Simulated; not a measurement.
Reactions of `[O]=[W]([OH])([F])([F])[Cl]`.

Computed with an electronic-structure code on PBE0-D4/def2-TZVP structures; ΔE is electronic, products minus reactants. CBS: MP2 limit from def2 TZ/QZ plus the TZ coupled-cluster correction, frozen cores. This one scheme is used for every species. DFT in def2-TZVPP. def2 core potentials past Kr. For W outer-core shells are correlated without core-valence functions, which leaves a few kJ/mol of doubt a bond. Each species was taken in one conformer, which may not be the lowest.

```csv
reaction,revPBE-D4 (kJ/mol),ωB97M-V (kJ/mol)
`[O]=[W]([OH])([F])([F])[Cl]` + `FB1CC1Cl` → `[O]=[W]([OH])([F])([Cl])[Cl]` + `FB1CC1F`,53,57
`[O]=[W]([OH])([F])([F])[Cl]` + H–F → `[O]=[W]([OH])([F])([F])[F]` + HCl,-22,-28
`[O]=[W]([OH])([F])([F])[Cl]` + HCl → `[O]=[W]([OH])([F])([Cl])[Cl]` + H–F,17,26
`[O]=[W]([OH])([F])([F])[Cl]` + HCl → `[O]=[W]([F])([F])([Cl])[Cl]` + H₂O,-12,-2
`[O]=[W]([OH])([F])([F])[Cl]` + H–F → `[O]=[W]([F])([F])([F])[Cl]` + H₂O,-31,-31
`[O]=[W]([OH])([F])([F])[Cl]` + H₂O → `[O]=[W]([OH])([OH])([F])[F]` + HCl,14,10
```

Problem. Give the CCSD(T)/CBS values in the same order. (Best estimate.)

Solution. Computed: 54, -16, 12, -9, -24, 15 kJ/mol.

Largest T1 diagnostic: 0.021, for `[O]=[W]([OH])([OH])([F])[F]`.

Wall-clock times of runs on species here (2 to 8 atoms): revPBE-D4/def2-TZVPP single point (11 runs), 0.15 to 5.5 s each; CCSD(T)/def2-TZVPP single point (11 runs), 0.25 s to 8.2 min each. They ran on 2 to 4 threads of various Arm Neoverse and Intel Xeon processors (where recorded). Some hosts were shared, so the times are rough. The program was a development build.
